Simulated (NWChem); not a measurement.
System: C2H10BN; SMILES of its parts CBC.N

Input file for NWChem:

```
start job
memory heap 200 mb stack 900 mb global 1100 mb
geometry units angstroms noautoz
  B     -0.114831     0.000203    -0.447283
  H      0.016964     0.000073    -1.675410
  C     -0.774947    -1.363199     0.116169
  H     -0.825444    -1.400249     1.221826
  H     -0.262952    -2.283989    -0.220092
  H     -1.815418    -1.448268    -0.239175
  C     -0.771562     1.365213     0.116228
  H     -0.821913     1.402363     1.221890
  H     -1.811842     1.452845    -0.239057
  H     -0.257321     2.284747    -0.220039
  N      1.456467    -0.001759     0.082813
  H      1.955028     0.824214    -0.250042
  H      1.952881    -0.829101    -0.249853
  H      1.494316    -0.001693     1.104321
end
basis spherical
  B library 6-31g*
  H library 6-31g*
  C library 6-31g*
  N library 6-31g*
end
dft
  xc scan
  iterations 150
  mulliken
end
task dft energy
```

Output (shortened):

```
             Northwest Computational Chemistry Package (NWChem) 7.3.0
             --------------------------------------------------------

 CS  symmetry detected

                             Geometry "geometry" -> ""
                             -------------------------

 Output coordinates in angstroms (scale by  1.889725989 to convert to a.u.)

  No.       Tag          Charge          X              Y              Z
 ---- ---------------- ---------- -------------- -------------- --------------
    1 B                    5.0000    -0.11133242    -0.45355416     0.00000000
    2 H                    1.0000     0.02725972    -1.68093270     0.00000000
    3 C                    6.0000    -0.77286584     0.10627357    -1.36420705
    4 H                    1.0000    -0.82941019     1.21163697    -1.40130711
    5 H                    1.0000    -0.25789371    -0.22714457    -2.28436974
    6 H                    1.0000    -1.81125911    -0.25479516    -1.45055760
    7 C                    6.0000    -0.77286584     0.10627357     1.36420705
    8 H                    1.0000    -0.82941019     1.21163697     1.40130711
    9 H                    1.0000    -1.81125911    -0.25479516     1.45055760
   10 H                    1.0000    -0.25789371    -0.22714457     2.28436974
   11 N                    7.0000     1.45700803     0.08523267     0.00000000
   12 H                    1.0000     1.95633059    -0.24476856     0.82665819
   13 H                    1.0000     1.95633059    -0.24476856    -0.82665819
   14 H                    1.0000     1.48920112     1.10693455     0.00000000

 Effective nuclear repulsion energy (a.u.)     127.8832707936

      Symmetry information
      --------------------

 Group name             Cs
 Group number              2
 Group order               2
 No. of unique centers     9

                                 NWChem DFT Module
                                 -----------------

 Summary of "ao basis" -> "ao basis" (spherical)
 ------------------------------------------------------------------------------
       Tag                 Description            Shells   Functions and Types
 ---------------- ------------------------------  ------  ---------------------
 B                           6-31g*                  6       14   3s2p1d
 H                           6-31g*                  2        2   2s
 C                           6-31g*                  6       14   3s2p1d
 N                           6-31g*                  6       14   3s2p1d

      Symmetry analysis of basis
      --------------------------

        a'         46
        a"         30

            General Information
            -------------------
          SCF calculation type: DFT
          Wavefunction type:  closed shell.
          No. of atoms     :    14
          No. of electrons :    34
           Alpha electrons :    17
            Beta electrons :    17
          Charge           :     0
          Spin multiplicity:     1
          Use of symmetry is: on ; symmetry adaption is: on
          Maximum number of iterations: 150
          AO basis - number of functions:    76
                     number of shells:    44
          Convergence on energy requested:  1.00D-06
          Convergence on density requested:  1.00D-05
          Convergence on gradient requested:  5.00D-04

              XC Information
              --------------
                         SCAN Method XC Functional
                  SCAN metaGGA Exchange Functional  1.000
                        SCAN Correlation Potential  1.000

             Grid Information
             ----------------
          Grid used for XC integration:  medium
          Radial quadrature: Mura-Knowles
          Angular quadrature: Lebedev.
          Tag              B.-S. Rad. Rad. Pts. Rad. Cut. Ang. Pts.
          ---              ---------- --------- --------- ---------
          B                   0.85       49           7.0       434
          H                   0.35       45          11.0       434
          C                   0.70       49          10.0       434
          N                   0.65       49          10.0       434
          Grid pruning is: on
          Number of quadrature shells:   417
          Spatial weights used:  Erf1

      Superposition of Atomic Density Guess
      -------------------------------------

 Sum of atomic energies:        -159.12266043

      Non-variational initial energy
      ------------------------------

 Total energy =    -161.695858
 1-e energy   =    -465.026216
 2-e energy   =     175.447087
 HOMO         =      -0.339526
 LUMO         =       0.100081

      Symmetry analysis of molecular orbitals - initial
      -------------------------------------------------

  Numbering of irreducible representations:

     1 a'          2 a"

  Orbital symmetries:

     1 a'          2 a'          3 a"          4 a'          5 a'
     6 a'          7 a"          8 a'          9 a'         10 a"
    11 a'         12 a'         13 a"         14 a"         15 a'
    16 a"         17 a'         18 a'         19 a'         20 a"
    21 a'         22 a"         23 a'         24 a'         25 a"
    26 a"         27 a'

     ---------------------------------------------
      Total Density - Mulliken Population Analysis
     ---------------------------------------------

[...]
```

Level: SCAN/6-31G* (spherical d). The geometry was optimised at PBE0/def2-SVP. Not confirmed as a minimum by frequencies.
